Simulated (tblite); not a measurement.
Parent: `[OH:1][SiH:2]([OH:3])[S:4][SiH:5]1[CH2:6][CH2:7]1` with H–O1–Si2–O3 162°, O1–Si2–O3–H -28°, O1–Si2–S4–Si5 153°, Si2–S4–Si5–C6 -162°, C2H8O2SSi2.

The geometries are computed with GFN2-xTB (gas phase). One conformer each, not checked by frequencies here.

| coordinate of the parent | value |
| --- | --- |
| O1–Si2 | 1.618 Å |
| Si2–O3 | 1.613 Å |
| Si2–S4 | 2.154 Å |
| S4–Si5 | 2.138 Å |
| Si5–C6 | 1.874 Å |
| C6–C7 | 1.543 Å |
| Si5–C7 | 1.880 Å |
| O1–Si2–O3 | 108.7° |
| O1–Si2–S4 | 108.0° |
| O3–Si2–S4 | 111.3° |
| Si2–S4–Si5 | 100.1° |
| S4–Si5–C6 | 115.9° |
| S4–Si5–C7 | 118.4° |
| C6–Si5–C7 | 48.5° |
| Si5–C6–C7 | 65.9° |
| Si5–C7–C6 | 65.6° |

Question: How does the shared frame change in `[CH3:1][C:2](=[O:3])[C@@H:4]1[CH2:5][Si@H:6]1[S:7][SiH:8]([OH:9])[OH:10]` with C1–C2–C4–C5 -4°, C5–Si6–S7–Si8 88°, Si6–S7–Si8–O9 -94°, S7–Si8–O9–H -50°, S7–Si8–O10–H -74°, C4H10O3SSi2? Atoms pair as O1 = O9, Si2 = Si8, O3 = O10, S4 = S7, Si5 = Si6, C6 = C5, C7 = C4 (parent first).

Answer: 
| parent | relative | value in the relative | change |
| --- | --- | --- | --- |
| O1–Si2 | O9–Si8 | 1.618 Å | 0.000 |
| Si2–O3 | Si8–O10 | 1.575 Å | -0.038 |
| Si2–S4 | Si8–S7 | 2.264 Å | +0.110 |
| S4–Si5 | S7–Si6 | 2.088 Å | -0.050 |
| Si5–C6 | Si6–C5 | 1.882 Å | +0.008 |
| C6–C7 | C5–C4 | 1.522 Å | -0.021 |
| Si5–C7 | Si6–C4 | 1.950 Å | +0.070 |
| O1–Si2–O3 | O9–Si8–O10 | 112.5° | +3.8 |
| O1–Si2–S4 | O9–Si8–S7 | 103.9° | -4.1 |
| O3–Si2–S4 | O10–Si8–S7 | 111.8° | +0.5 |
| Si2–S4–Si5 | Si8–S7–Si6 | 101.3° | +1.2 |
| S4–Si5–C6 | S7–Si6–C5 | 125.7° | +9.8 |
| S4–Si5–C7 | S7–Si6–C4 | 112.2° | -6.2 |
| C6–Si5–C7 | C5–Si6–C4 | 46.8° | -1.7 |
| Si5–C6–C7 | Si6–C5–C4 | 69.0° | +3.1 |
| Si5–C7–C6 | Si6–C4–C5 | 64.2° | -1.4 |

Of the parent's bonds, Si2–S4 changes most (+0.110 Å). Bonds of the relative outside the shared frame: C1–C2 1.508, C2=O3 1.243, C2–C4 1.424 Å. Point group C1 → C1.

Cost: of two timed runs behind this (GFN2-xTB geometry optimisation; inputs of 15 to 20 atoms), the shorter took 1 s of wall time and the longer 5.6 s, on one thread of Arm Neoverse N1 or Arm Neoverse V1. The hosts were shared with other jobs, which can slow a run.
